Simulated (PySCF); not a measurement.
# [Nd(CO3)]+ at several levels of theory

Computed with PySCF 2.14.0 (density fitting, no spin-orbit coupling) at the geometry relaxed with PBE0:

```xyz
5
[Nd(CO3)]+ (singlet in the valence; each metal's 4f electrons, 3 of them, lie in its core potential, out of spins and levels)
Nd    0.0000    0.0000   -0.4943
O     1.0978    0.0000    1.2519
O    -1.0978    0.0000    1.2519
C     0.0000    0.0000    2.0841
O     0.0000    0.0000    3.2576
```

| level | basis | state | HOMO (eV) | gap (eV) | charge on Nd1 (e) | population of f-type functions on Nd1 (polarisation alone where 4f lies in the core) | dipole about the centre of mass (D) | largest force component (eV/Å) |
| --- | --- | --- | --- | --- | --- | --- | --- | --- |
| PBE0 | Nd lcecp-1-SVP with ECP49, O def2-SVP, C def2-SVP | singlet | -12.50 | 4.60 | 1.48 | 0.09 | 10.86 | 0.01 |
| r2SCAN | the same | singlet | -11.22 | 3.10 | 1.46 | 0.08 | 10.60 | 0.56 |
| PBE0 | Nd lcecp-1-TZVP with ECP49, O def2-TZVP, C def2-TZVP | singlet | -12.44 | 4.64 | 1.75 | 0.09 | 11.10 | 0.51 |

In the lcecp rows the 4f levels are missing from HOMO and gap, and the state counts the valence alone.

Charges are Mulliken's, which hang on the basis. The relaxation used the grid (50, 194), these runs (75, 302) or, all-electron (x2c bases, spin-free X2C Hamiltonian), (99, 590).

What does BP86 with Nd lcecp-1-SVP with ECP49, O def2-SVP, C def2-SVP give here?

state singlet, HOMO (eV) -11.06, gap (eV) 2.56, charge on Nd1 (e) 1.36, population of f-type functions on Nd1 (polarisation alone where 4f lies in the core) 0.08, dipole about the centre of mass (D) 9.90, largest force component (eV/Å) 1.55. Time: 4.5 s on 2 threads of Arm Neoverse V1 (shared host), from an already converged density.

In the first row's basis the gap widens with exact exchange: 2.6 to 3.1 eV for BP86, r2SCAN (none); 4.6 eV for PBE0 (a fixed share).

An lcecp potential fixes the number of 4f electrons, so in runs with it no electron can move into or out of that shell.
